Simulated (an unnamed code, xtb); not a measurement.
One start, two levels: C2H6Cl2Si2 (intended: SMILES Cl[C@H]1[SiH2]C[Si@@H]1Cl), force-field geometry of the drawing.

```xyz
12

Cl    -2.5275    -0.6112    -0.5452
C     -0.7637    -0.8363    -0.5222
Si     0.1175     0.6524    -1.2255
C      0.7976     0.9035     0.4958
Si    -0.0750    -0.5915     1.1950
Cl     1.2795    -2.1054     1.7023
H     -0.4381    -1.7893    -0.9875
H      1.1662     0.2728    -2.1832
H     -0.8045     1.7279    -1.6201
H      0.4325     1.8466     0.9517
H      1.9013     0.7963     0.5268
H     -1.0858    -0.2658     2.2121
```
Charge 0, spin multiplicity 1.

With GFN2-xTB (xtb) the first stationary point (minimum) lies 8.29 kcal/mol below the start; the intended bonds are there; point group C1.

**Question.** What does PBE0/def2-TZVP, restricted (unnamed code) give from the same start?

**Answer.** The same four-membered ring, but the first stationary point (first-order saddle, 44i cm⁻¹; C1) lies 8.66 kcal/mol below the start; after following the imaginary mode down by a further 0.73 kcal/mol, it reaches a minimum with the ring puckered and the intended bonds kept; point group C1. Si3–Si5, listed below because it falls within the distance criterion, is a short contact across the ring, not a new bond.
Bond lengths (Å): Cl1–C2 1.769, C2–Si3 1.910, C2–Si5 1.890, C2–H7 1.095, Si3–C4 1.896, Si3–Si5 2.612, Si3–H8 1.485, Si3–H9 1.484, C4–Si5 1.878, C4–H10 1.089, C4–H11 1.093, Si5–Cl6 2.054, Si5–H12 1.481; angles (°): Cl1–C2–Si3 121.3, Cl1–C2–Si5 120.7, Cl1–C2–H7 108.2, Si3–C2–Si5 86.8, Si3–C2–H7 108.6, Si5–C2–H7 109.4, C2–Si3–C4 89.0, C2–Si3–Si5 46.3, C2–Si3–H8 115.5, C2–Si3–H9 111.3, C4–Si3–Si5 45.9, C4–Si3–H8 116.5, C4–Si3–H9 112.8, Si5–Si3–H8 141.4 (the first ones only).  Bonds are judged by distance (1.2 times the sum of covalent radii, 1.32 for bridging hydrogen, 1.5 where pieces are held stiffly; atoms across a flat four-ring of two O, N, S or halogen bridges, and doubly bridged s-block atoms, are not joined).
